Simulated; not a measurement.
The same group exchange along the group B, Ga, In.

Program: an electronic-structure code. Geometries: PBE0-D4/def2-TZVP. ΔE: electronic, gas phase. CCSD(T)/CBS adds triple-zeta CCSD(T) − MP2 to the extrapolated MP2 energy (def2 sets, frozen cores). DFT in def2-TZVPP. Elements past krypton have def2 core potentials. For Ga, In outer-core shells are correlated without core-valence functions, which leaves a few kJ/mol of doubt a bond. Scalar relativity is left out up to krypton. One conformer a species, not always the lowest.

| reaction | CCSD(T)/CBS(def2) (kJ/mol) |
| --- | --- |
| `NB(N)Cl` + `NC(F)(F)O[SiH3]` → `NB(Cl)O[SiH3]` + `NC(N)(F)F` | ? |
| `[NH2][Ga]([NH2])[Cl]` + `NC(F)(F)O[SiH3]` → `[NH2][Ga]([Cl])[O][SiH3]` + `NC(N)(F)F` | -45 |
| `[NH2][In]([NH2])[Cl]` + `NC(F)(F)O[SiH3]` → `[NH2][In]([Cl])[O][SiH3]` + `NC(N)(F)F` | -46 |

Problem. Fill in the missing values. (Estimate.)

Solution. Computed: `NB(N)Cl` + `NC(F)(F)O[SiH3]` → `NB(Cl)O[SiH3]` + `NC(N)(F)F`: -34.6 kJ/mol.

Largest T1 diagnostic: 0.014, for `[NH2][In]([Cl])[O][SiH3]`.

Wall-clock times of runs on species here: CCSD(T)/def2-TZVPP single point (8 runs), 5.5 s to 6 min each. They ran on 2 to 4 threads of various AMD EPYC and Arm Neoverse processors (where recorded), plus one NVIDIA H100 GPU for one of the runs. Some shared hosts and GPUs; development build.
